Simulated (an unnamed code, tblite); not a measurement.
Series InH2X: gap (eV) at several levels, gas phase, relaxed structures; the unnamed code, xTB through tblite. Core potentials for In in the def2 sets, no spin–orbit coupling. The structures are stationary points that may keep the symmetry of their start.

```json
{"species": "InH2(vinyl) (C2H5In)", "state": "singlet", "geometry": "PBE-D4/def2-TZVP", "GFN1-xTB": "4.40", "GFN2-xTB": "4.08", "PBE-D4/def2-SVP": "3.88", "PBE-D4/def2-TZVP": "3.86", "PBE0-D4/def2-SVP": "5.83", "PBE0-D4/def2-TZVP": "5.80"}
{"species": "InH2(SMe) (CH5InS)", "state": "singlet", "geometry": "B3LYP-D4/def2-TZVP", "GFN1-xTB": "5.19", "GFN2-xTB": "2.98", "PBE-D4/def2-SVP": "3.44", "PBE-D4/def2-TZVP": "3.44", "PBE0-D4/def2-SVP": "5.22", "PBE0-D4/def2-TZVP": "5.22"}
{"species": "InH2Et (C2H7In)", "state": "singlet", "geometry": "PBE-D4/def2-SVP", "GFN1-xTB": "5.67", "GFN2-xTB": "3.90", "PBE-D4/def2-SVP": "3.60", "PBE-D4/def2-TZVP": "3.60", "PBE0-D4/def2-SVP": "5.46", "PBE0-D4/def2-TZVP": "5.43"}
{"species": "InH2(CH2SiH3) (CH7InSi)", "state": "singlet", "geometry": "B3LYP-D4/def2-SVP", "GFN1-xTB": "5.60", "GFN2-xTB": "3.93", "PBE-D4/def2-SVP": "3.97", "PBE-D4/def2-TZVP": "3.97", "PBE0-D4/def2-SVP": "5.83", "PBE0-D4/def2-TZVP": "5.80"}
{"species": "InH2(OEt) (C2H7InO)", "state": "singlet", "geometry": "r2SCAN-D4/def2-SVP", "GFN1-xTB": "5.89", "GFN2-xTB": "3.34", "PBE-D4/def2-SVP": "3.59", "PBE-D4/def2-TZVP": "3.63", "PBE0-D4/def2-SVP": "5.63", "PBE0-D4/def2-TZVP": "5.66"}
{"species": "InH2(NMe2) (C2H8InN)", "state": "singlet", "geometry": "B3LYP-D4/def2-SVP", "GFN1-xTB": "4.05", "GFN2-xTB": "2.11", "PBE-D4/def2-SVP": "2.90", "PBE-D4/def2-TZVP": "2.88", "PBE0-D4/def2-SVP": "4.68", "PBE0-D4/def2-TZVP": "4.64"}
{"species": "InH2(nPr) (C3H9In)", "state": "singlet", "geometry": "PBE0-D4/def2-SVP", "GFN1-xTB": "5.81", "GFN2-xTB": "4.07", "PBE-D4/def2-SVP": "3.67", "PBE-D4/def2-TZVP": "3.66", "PBE0-D4/def2-SVP": "5.53", "PBE0-D4/def2-TZVP": "5.49"}
{"species": "InH2(iPr) (C3H9In)", "state": "singlet", "geometry": "PBE0-D4/def2-SVP", "GFN1-xTB": "5.46", "GFN2-xTB": "3.79", "PBE-D4/def2-SVP": "3.37", "PBE-D4/def2-TZVP": "3.37", "PBE0-D4/def2-SVP": "5.20", "PBE0-D4/def2-TZVP": "5.17"}
```

Over the 8 species that have every level, the mean is 5.26 at GFN1-xTB, 3.52 at GFN2-xTB, 3.55 at PBE-D4/def2-SVP, 3.55 at PBE-D4/def2-TZVP, 5.42 at PBE0-D4/def2-SVP, 5.40 at PBE0-D4/def2-TZVP. Orbital gaps grow with the share of exact exchange and aren't one observable across functionals.

Time and hardware: wall time on various Arm Neoverse processors. PBE0-D4/def2-SVP single point in the unnamed code (8 runs, 8 to 13 atoms), 0.5 to 1.4 s each on 2 to 4 threads; PBE0-D4/def2-TZVP single point in the unnamed code (24 runs, 8 to 13 atoms), 1.4 to 13 s each on 2 to 4 threads; PBE0-D4/def2-SVP relaxation in the unnamed code (2 runs, 13 atoms), 8 to 9.5 s each on 4 threads; PBE-D4/def2-TZVP relaxation in the unnamed code (8 atoms), 11 s on 4 threads; B3LYP-D4/def2-TZVP relaxation in the unnamed code (8 atoms), 16 s on 4 threads. The hosts were shared, so the times are rough. The unnamed code was a development build.
